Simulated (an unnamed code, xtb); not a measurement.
One start, two levels: MoF3Cl3, start shape: octahedral, trans Cl/Cl, Cl/F, F/F.

```xyz
7

Mo     0.0033    -0.0466     0.0428
Cl     0.7832     1.6064     1.7828
Cl    -0.7765    -1.6997    -1.6971
Cl    -0.1298     1.8098    -1.6612
F     -1.9717     0.3117     0.5876
F      0.1131    -1.5768     1.4473
F      1.9784    -0.4050    -0.5019
```
Charge 0, spin multiplicity 1.

With GFN2-xTB as run in xtb 6.7.1 the first stationary point (minimum) lies 213.4 kJ/mol below the start; the intended bonds are there, in a shape that is octahedral, trans Cl/Cl, Cl/F, F/F; point group C2v.

Problem. What does B3LYP (VWN5)-D3(BJ)/def2-TZVP with def2 ECPs, restricted (unnamed code) give from the same start?

Solution. The same connectivity: the first stationary point (minimum) lies 303.1 kJ/mol below the start; the intended bonds are there, in a shape that is octahedral, trans Cl/Cl, Cl/F, F/F; point group C2v.
Bonds (Å): Mo1–Cl2 2.286, Mo1–Cl3 2.286, Mo1–Cl4 2.275, Mo1–F5 1.843, Mo1–F6 1.856, Mo1–F7 1.843; angles (°): Cl2–Mo1–Cl3 176.0, Cl2–Mo1–Cl4 92.0, Cl2–Mo1–F5 90.0, Cl2–Mo1–F6 88.0, Cl2–Mo1–F7 90.0, Cl3–Mo1–Cl4 92.0, Cl3–Mo1–F5 90.0, Cl3–Mo1–F6 88.0, Cl3–Mo1–F7 90.0, Cl4–Mo1–F5 90.9, Cl4–Mo1–F6 180.0, Cl4–Mo1–F7 90.9, F5–Mo1–F6 89.1, F5–Mo1–F7 178.2 (the first ones only).  Bonds are judged by distance (1.2 times the sum of covalent radii, 1.32 for bridging hydrogen, 1.5 where pieces are held stiffly; atoms across a flat four-ring of two O, N, S or halogen bridges, and doubly bridged s-block atoms, are not joined).
